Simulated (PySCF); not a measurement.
B(F)3(NH3) (BF3H3N), SMILES FB(F)F.N (of its parts, which are bonded in the computed structure), neutral, multiplicity 1.

Coordinates come from a PBE0-D3(BJ)/def2-SVP optimisation. The isomer is the one that the SMILES or the coordinates give; other isomers of the formula were not compared.

Calculation: PySCF with PBE/def2-TZVP.

The molecule is in vacuum.

```
Item                                                                                                           Result
---------------------------------------------------------------------------------------------  ----------------------
total energy                                                                                       -380.92732 hartree
point group                                                                                                       C3v
highest occupied level                                                                                       -8.07 eV
lowest empty level                                                                                           -1.03 eV
orbital gap                                                                                                   7.05 eV
dipole moment                                                                                                  5.99 D
quadrupole, principal values (traceless, Buckingham form, about the centre of nuclear charge)  -4.80, -4.80, 9.59 D·Å
mean static polarisability                                                                       26.7 bohr³ (3.96 Å³)
polarisability, principal values                                                               25.9, 25.9, 28.3 bohr³
```
